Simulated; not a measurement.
`CCO[SiH](C)F` + H–F → `C[SiH](F)F` + `CCO`  (ligand exchange at the Si–O bond)

Computed with an electronic-structure code on PBE0-D4/def2-TZVP structures; ΔE is electronic, products minus reactants. CBS: MP2 limit from def2 TZ/QZ plus the TZ coupled-cluster correction, frozen cores. This one scheme is used for every species. Functionals use def2-TZVPP. B3LYP here is the variant with VWN-RPA as its local correlation; programs differ in this. Each species was taken in one conformer, which may not be the lowest.

Task: Is it downhill or uphill in electronic energy at CCSD(T)/CBS, and by how much? (An estimate is asked.)

Result: The calculation gave: Downhill: ΔE = -9.2 kcal/mol.

Task: What do these levels give: PBE0-D4, B2PLYP, B3LYP, SCS-MP2/def2-TZVPP, HF/def2-QZVPP, MP2/CBS(def2)? (Estimate.)

Result: The calculation gave: PBE0-D4 -9.6, B2PLYP -11.0, B3LYP -12.2, SCS-MP2/def2-TZVPP -9.8, HF/def2-QZVPP -12.6, MP2/CBS(def2) -8.7 kcal/mol.

Largest T1 diagnostic among the species: 0.011.

In def2-TZVPP, CCSD(T) changes the Hartree–Fock value by +2.9 kcal/mol (the triples alone add +0.5 kcal/mol) and MP2 changes it by +3.5 kcal/mol. The D4 term adds +2.5 kcal/mol with B3LYP and +1.5 kcal/mol with PBE0; it sums over pairs of atoms, weighted by their polarisabilities, and B3LYP, whose exchange is more repulsive, gets the larger term.

Wall times of runs on species here (2 to 9 atoms): CCSD(T)/def2-QZVPP single point, 0.75 s; PBE0-D4/def2-TZVP vibrational analysis (3 runs), 1.2 s to 2.1 min each. They ran on 2 threads of AMD EPYC 7R13 (where recorded). Some hosts were shared with other jobs. The program was a development build.
